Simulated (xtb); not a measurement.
C3H6O2Si, SMILES C=C1OC([SiH3])O1. All values are semi-empirical tight-binding results from xtb (GFN2-xTB unless named), good for trends rather than for accurate numbers. Geometry: GFN2-xTB. The structure was generated by enumeration, and PubChem lists no compound with its InChIKey, so it may never have been made.

Optimised geometry:

Bonds (Å): C1–C2 1.317, C1–H7 1.071, C1–H8 1.071, C2–O3 1.370, C2–O6 1.370, O3–C4 1.428, C4–Si5 1.911, C4–O6 1.428, C4–H9 1.096, Si5–H10 1.460, Si5–H11 1.460, Si5–H12 1.460. Bond angles (°): C2–C1–H7 120.2, C2–C1–H8 120.2, H7–C1–H8 119.7, C1–C2–O3 131.8, C1–C2–O6 131.8, O3–C2–O6 96.4, C2–O3–C4 86.1, O3–C4–Si5 111.0, O3–C4–O6 91.3, O3–C4–H9 111.4, Si5–C4–O6 111.0, Si5–C4–H9 117.6, O6–C4–H9 111.4, C4–Si5–H10 106.4, C4–Si5–H11 106.4, C4–Si5–H12 105.7, H10–Si5–H11 113.2, H10–Si5–H12 112.3, H11–Si5–H12 112.3, C2–O6–C4 86.1.
Charge 0, spin multiplicity 1.

```json
{
 "point_group_as_xtb_finds_it": "Cs",
 "orbital_gap": "4.28 eV",
 "dipole_moment": "1.86 D",
 "zero_point_energy": "49.9 kcal/mol",
 "G − E(el) at 298.15 K (modified RRHO)": "30.3 kcal/mol",
 "static polarisability (D4 model)": "70.4 bohr³",
 "solvation energy, GFN2-xTB/ALPB(water)": "-1.0 kcal/mol",
 "solvation energy, GFN2-xTB/ALPB(acetone)": "-5.6 kcal/mol"
}
```

Computed atomic charges and the Wiberg bond orders between heavy atoms:
charges (e) C1 -0.18, C2 0.28, O3 -0.33, C4 0.15, Si5 0.45, O6 -0.33, H7 0.06, H8 0.06, H9 0.02, H10 -0.06, H11 -0.06, H12 -0.05. Bond orders C1–C2 1.78, C2–O3 1.02, O3–C4 0.96, C4–Si5 0.80, C2–O6 1.02, C4–O6 0.96.
